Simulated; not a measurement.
The radium ion Ra+, configuration [Xe] 4f14 5d10 6s1 6p6 7s1 7p1 (not the ground configuration).

Method: scalar-relativistic Kohn-Sham, RPBE, spin-polarised, spherical densities, point nucleus; open shells are filled with parallel spins first (spin-orbit coupling, left out, can overturn this in heavy ions); computed with a radial shooting solver on a logarithmic mesh with Libxc functionals.

Energy parts (eV):
total: -679560.87
kinetic: 786323.54
electron-nucleus: -1708739.77
Hartree: 254732.50
exchange-correlation: -11877.14

Orbitals (lengths in bohr, moments of r in powers of bohr):
orbital  occ.  eigenvalue (eV)      <r^2>
1s up       1        -104260.6  0.0002957
1s down     1        -104260.5  0.0002957
2s up       1        -19171.36   0.004446
2s down     1        -19171.32   0.004446
2p up       3        -16145.92   0.003896
2p down     3        -16145.88   0.003896
3s up       1        -4765.451    0.02850
3s down     1        -4765.409    0.02850
3p up       3        -3915.956    0.03012
3p down     3        -3915.913    0.03012
3d up       5        -3130.785    0.02502
3d down     5        -3130.745    0.02502
4s up       1        -1179.157     0.1333
4s down     1        -1179.091     0.1333
4p up       3        -901.3550     0.1543
4p down     3        -901.2815     0.1543
4d up       5        -605.4191     0.1700
4d down     5        -605.3348     0.1699
4f up       7        -285.5763     0.1771
4f down     7        -285.4876     0.1771
5s up       1        -255.4366     0.5978
5s down     1        -255.2889     0.5975
5p up       3        -172.5723     0.7645
5p down     3        -172.3917     0.7628
5d up       5         -82.0444      1.122
5d down     5         -81.6655      1.115
6s up       1         -46.7414      3.011
6s down     0         -45.7040      3.023
6p up       3         -27.3479      4.510
6p down     3         -26.4399      4.541
6d up       0          -9.2366      11.43
6d down     0          -8.4297      10.88
7s up       1         -10.1499      17.65
7s down     0          -9.1519      16.74
7p up       1          -6.4739      27.84

The highest occupied level is 7p up at -6.474 eV. The configuration is held as typed, so some empty levels lie below it. Spin moment in Bohr magnetons: 3. Summed over all electrons, <r^2> = 98.52 bohr^2, which gives a Langevin (diamagnetic) susceptibility term of -78 x 10^-6 cm^3/mol. The density falls to 0.001 e/bohr^3 at r = 5.45 bohr.

The run behind this took 0.63 s of wall time on one thread (processor not recorded).
